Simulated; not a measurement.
**Which is lower?**

The two ends of one reaction step of CH$_{5}$Cl$_{2}$In, singlet (PBE0-D4/def2-TZVP).

A:

| atom | x (Å) | y (Å) | z (Å) |
| --- | --- | --- | --- |
| In1 | -1.6724 | 0.4204 | 0.0104 |
| C2 | 1.3192 | -0.5005 | 0.0758 |
| Cl3 | -1.6554 | 0.7040 | -2.2904 |
| Cl4 | -1.2080 | 2.4006 | 1.1229 |
| H5 | 0.8340 | -1.3445 | 0.5679 |
| H6 | -2.1289 | -1.0157 | 0.7840 |
| H7 | 0.9536 | -0.3887 | -0.9477 |
| H8 | 1.1669 | 0.4184 | 0.6468 |
| H9 | 2.3909 | -0.6938 | 0.0304 |

B:

```
9
angstrom
In -0.5143 0.7401 -0.2642
C 1.5151 0.1071 -0.2573
Cl -2.0065 0.3124 -1.9979
Cl -1.4893 2.0320 1.4054
H -1.4036 -1.4875 1.2768
H -1.6604 -1.6847 0.6003
H 1.8948 0.1056 -1.2778
H 2.1020 0.7788 0.3668
H 1.5620 -0.9037 0.1480
```

Program: an electronic-structure code. Basis: def2-TZVPP. Cores are frozen in the correlated methods. Filled d shells of the heavier atoms are correlated. Core potentials replace the inner electrons of the atoms past krypton. The def2 sets are not built for correlating such inner shells, so the correlated values are less sure here. B3LYP uses VWN-RPA correlation.

Which structure is lower at CCSD(T), and by how much? (An estimate is asked for; the value comes from the calculation.)

By the calculation: A, by 0.397 eV (electronic energy, against the other). By their contacts, A is a complex of InHCl₂ ([Cl][InH][Cl]) + CH₄ and B is a complex of CH₃Cl₂In ([CH3][In]([Cl])[Cl]) + H₂.

All methods give the same order:

```
      method  E(B) − E(A) (eV)
       SPW92             0.470
      PBE-D4             0.391
     BLYP-D4             0.387
   r2SCAN-D4             0.432
      B97M-V             0.587
     PBE0-D4             0.437
    B3LYP-D4             0.433
  r2SCAN0-D4             0.460
    BHLYP-D4             0.494
CAM-B3LYP-D4             0.478
     wB97X-V             0.452
     wB97M-V             0.445
      B2PLYP             0.403
    PBE-QIDH             0.417
  RPA on PBE             0.390
          HF             0.584
         MP2             0.313
        CCSD             0.434
     CCSD(T)             0.397
```

T1 diagnostic: at most 0.012.

Labels in which every atom is bracketed show which atoms are joined, not bond orders.

For scale, one of the runs: CCSD(T)/def2-TZVPP, 235 basis functions, launched by `dft run in.yaml --threads 8 --pin off --events-out ev --progress --plain --max-ram 19148MiB`. Time: 98 s of wall clock on 8 CPU threads of an Arm Neoverse V1; the host was shared. Peak host memory: 4.4 GiB.
